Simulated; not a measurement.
Reaction (redistribution): `BB(C)C` + `NC[SeH]` → `B[SeH]` + `CB(C)CN`

Calculated with an electronic-structure code (gas phase, PBE0-D4/def2-TZVP geometries, no zero-point term in ΔE). CCSD(T)/CBS adds triple-zeta CCSD(T) − MP2 to the extrapolated MP2 energy (def2 sets, frozen cores). DFT in def2-TZVPP. B3LYP here is the variant with VWN-RPA as its local correlation; programs differ in this. HSE06 is defined as in plane-wave codes. For Se outer-core shells are correlated without core-valence functions, which leaves a few kJ/mol of doubt a bond. Scalar relativity is left out up to krypton. One conformer a species, not always the lowest.

`BB(C)C`:

Z-matrix (Å, degrees):
```
C
B 1 1.574
H 1 1.092 2 116.2
H 1 1.101 2 105.3 3 -117.4
H 1 1.094 2 112.9 3 127.4
C 2 1.574 1 117.9 3 -157.0
B 2 1.652 1 121.0 3 23.0
H 6 1.101 2 105.3 1 85.5
H 6 1.092 2 116.2 1 -157.1
H 6 1.094 2 112.8 1 -29.7
H 7 1.202 2 122.3 1 86.1
H 7 1.202 2 122.3 1 -93.9
```

`NC[SeH]`:

```xyz
8

N    -0.625    0.579   -0.813
C     0.484    0.133   -0.011
Se    0.491   -1.812    0.226
H    -0.553    1.573   -1.002
H    -1.507    0.409   -0.348
H     0.558    0.557    0.997
H     1.416    0.352   -0.534
H    -0.263   -1.791    1.486
```

`B[SeH]`:

```xyz
5

B    -0.589    0.092   -0.228
Se    1.011    0.641    0.636
H    -0.719   -1.021   -0.626
H    -1.430    0.928   -0.337
H     1.727   -0.640    0.554
```

`CB(C)CN`:

```xyz
15

C    -1.025    1.220   -0.236
B     0.245    0.316   -0.100
C     1.663    0.852   -0.500
C     0.120   -1.158    0.421
N    -1.190   -1.572    0.898
H    -0.820    2.270   -0.454
H    -1.642    0.833   -1.060
H    -1.659    1.148    0.654
H     1.938    1.656    0.196
H     1.645    1.327   -1.487
H     2.464    0.108   -0.483
H     0.849   -1.261    1.239
H     0.539   -1.798   -0.382
H    -1.223   -2.566    1.084
H    -1.905   -1.374    0.211
```

```csv
level,ΔE (kJ/mol),difference from CCSD(T)/CBS
LDA (SPW92),-164.6,-6.4
BLYP-D4,-147.3,10.9
r2SCAN-D4,-157.8,0.4
B97M-V,-154.2,4.0
PBE0-D4,-155.1,3.1
B3LYP-D4,-150.9,7.3
r2SCANh-D4,-158.7,-0.5
r2SCAN0-D4,-160.0,-1.8
HSE06-D4,-155.0,3.2
BHLYP-D4,-153.6,4.6
CAM-B3LYP-D4,-154.4,3.8
ωB97X-V,-152.3,5.9
ωB97M-V,-157.3,0.9
B2PLYP,-154.8,3.4
PBE-QIDH,-159.8,-1.6
PBE,-151.1,7.1
revPBE,-145.8,12.4
BLYP,-145.1,13.1
r2SCAN,-157.2,1.0
PBE0,-154.0,4.2
B3LYP,-149.3,8.9
r2SCANh,-158.2,0.0
r2SCAN0,-159.4,-1.2
HSE06,-154.0,4.2
BHLYP,-152.9,5.3
CAM-B3LYP,-153.3,4.9
LC-ωPBE,-154.3,3.9
RPA@PBE/def2-TZVPP,-157.1,1.1
HF/def2-SVP,-159.0,-0.8
MP2/def2-SVP,-174.5,-16.3
CCSD/def2-SVP,-168.1,-9.9
CCSD(T)/def2-SVP,-170.4,-12.2
HF/def2-TZVPP,-148.2,10.0
SCS-MP2/def2-TZVPP,-156.5,1.7
CCSD/def2-TZVPP,-156.5,1.7
CCSD(T)/def2-TZVPP,-158.6,-0.4
HF/def2-QZVPP,-147.2,11.0
MP2/def2-QZVPP,-162.3,-4.1
SCS-MP2/def2-QZVPP,-155.9,2.3
CCSD/CBS(def2),-156.1,2.1
CCSD(T)/CBS,-158.2,0
```

Largest T1 diagnostic among the species: 0.013.

From BLYP to BHLYP (50 % exact exchange), in def2-TZVPP and without D4, ΔE moves by −7.7 kJ/mol. In def2-TZVPP, CCSD(T) changes the Hartree–Fock value by −10.4 kJ/mol (the triples alone add −2.1 kJ/mol) and MP2 changes it by −14.7 kJ/mol.

CCSD(T)/CBS has its own doubt, a few kJ/mol and more with outer-core shells, so smaller differences from it don't rank the levels.

Wall-clock times of runs on species here (5 to 15 atoms): HSE06-D4/def2-TZVPP single point, 1.5 s on 2 threads; LC-wPBE/def2-TZVPP single point (3 runs), 2.6 to 2.9 s each on 2 to 4 threads; B3LYP-D4/def2-TZVPP single point (4 runs), 1.6 to 5.5 s each on 2 to 4 threads; wB97X-V/def2-TZVPP single point (4 runs), 4.2 to 9 s each on 2 to 4 threads; MP2/def2-QZVPP single point (3 runs), 22 to 32 s each on 2 to 4 threads; CCSD(T)/def2-TZVPP single point (4 runs), 9.5 s to 13 min each on 2 to 4 threads. They ran on Arm Neoverse V1 or Arm Neoverse V2 (where recorded). Some hosts were shared with other jobs. The program was a development build.
